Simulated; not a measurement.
All-electron atom: the astatine ion At4+ in [Hg] 6p0.5 7p0.5 (fractional occupations, a model configuration). Method: scalar-relativistic Kohn-Sham, Wu-Cohen GGA, spin-polarised, spherical densities, point nucleus; open shells are filled with parallel spins first (spin-orbit coupling, left out, can overturn this in heavy ions); computed with a radial shooting solver on a logarithmic mesh with Libxc functionals.

Local quantities along the radius. ELF = 1/(1 + alpha^2) is the electron localisation function; alpha = (tau - tau_W)/tau_unif compares the Pauli kinetic energy density with that of the uniform gas (summed over spins); s = |grad rho|/(2 (3 pi^2)^(1/3) rho^(4/3)) is the reduced gradient; r v_xc is r times the local exchange-correlation potential of spin up (hartree bohr); 4 pi r^2 rho is in e/bohr. tau is taken from the large components.

r (bohr),ELF,alpha,s,r v_xc,4 pi r^2 rho
0.001799,0.999,0.02842,0.7207,-0.1990,32.49
0.002112,0.999,0.03146,0.6864,-0.2187,39.55
0.002478,0.999,0.03540,0.6598,-0.2404,47.70
0.002885,0.998,0.04029,0.6412,-0.2629,56.41
0.003385,0.998,0.04714,0.6285,-0.2884,66.48
0.003973,0.997,0.05649,0.6225,-0.3157,77.20
0.004662,0.995,0.06958,0.6232,-0.3441,88.11
0.005471,0.992,0.08839,0.6306,-0.3733,98.58
0.00642,0.987,0.1162,0.6446,-0.4023,107.8
0.007474,0.976,0.1560,0.6637,-0.4289,114.6
0.008771,0.954,0.2207,0.6884,-0.4551,119.0
0.01029,0.905,0.3236,0.7145,-0.4785,119.9
0.01208,0.808,0.4867,0.7342,-0.4987,117.6
0.01417,0.651,0.7319,0.7329,-0.5163,113.1
0.01663,0.476,1.048,0.6896,-0.5327,108.2
0.01952,0.360,1.333,0.5902,-0.5502,106.0
0.02272,0.336,1.407,0.4606,-0.5729,108.7
0.02667,0.400,1.224,0.3408,-0.6197,118.1
0.03129,0.534,0.9341,0.2837,-0.6941,133.1
0.03672,0.667,0.7069,0.2916,-0.7739,149.6
0.0431,0.737,0.5978,0.3419,-0.8396,161.1
0.05057,0.727,0.6131,0.4100,-0.8821,162.0
0.05888,0.631,0.7642,0.4651,-0.9002,152.4
0.06909,0.462,1.079,0.4670,-0.9044,137.5
0.08108,0.353,1.353,0.3705,-0.9129,128.3
0.09515,0.399,1.228,0.2428,-0.9772,132.3
0.1117,0.563,0.8815,0.2087,-1.102,145.8
0.131,0.692,0.6668,0.2743,-1.202,154.1
0.1525,0.697,0.6589,0.3800,-1.232,144.9
0.179,0.543,0.9183,0.4744,-1.197,119.2
0.2101,0.326,1.437,0.4247,-1.139,95.12
0.2465,0.326,1.437,0.2223,-1.172,89.72
0.2893,0.541,0.9209,0.1558,-1.345,99.85
0.3395,0.699,0.6560,0.2450,-1.472,105.7
0.3952,0.705,0.6463,0.3780,-1.483,94.29
0.4638,0.576,0.8588,0.5181,-1.393,69.34
0.5443,0.372,1.300,0.5656,-1.269,46.37
0.6387,0.324,1.446,0.4396,-1.206,34.26
0.7495,0.493,1.014,0.3443,-1.260,30.02
0.8796,0.652,0.7313,0.3998,-1.302,26.64
1.032,0.656,0.7234,0.5267,-1.271,21.05
1.202,0.568,0.8718,0.6641,-1.193,14.87
1.41,0.454,1.096,0.8079,-1.093,9.386
1.655,0.391,1.249,0.9700,-0.9959,5.582
1.942,0.381,1.275,1.234,-0.9005,3.106
2.279,0.322,1.452,1.726,-0.7641,1.526
2.674,0.081,3.359,2.426,-0.5764,0.6404
3.113,0.011,9.480,2.356,-0.4277,0.2901
3.653,0.028,5.903,0.9746,-0.4682,0.2096
4.287,0.175,2.172,1.198,-0.6760,0.1974
5.031,0.254,1.714,2.395,-0.5035,0.1371
5.904,0.151,2.373,4.304,-0.3866,0.06233
6.929,0.043,4.718,8.365,-0.4128,0.01835
8.066,0.006,12.71,17.86,-0.2816,0.003538
9.466,0.000,53.20,46.30,-0.1425,0.0003517

On this mesh the ELF has minima near r = 0.023, 0.081, 0.21, 0.64, 3.1 bohr, which separate the shells, and maxima near 0.043 (0.74), 0.15 (0.70), 0.40 (0.71), 1.0 (0.66), 5.0 (0.25).

The calculation behind this needed 0.46 s on one thread of Arm Neoverse N1. The host was shared with other jobs, which can slow a run.
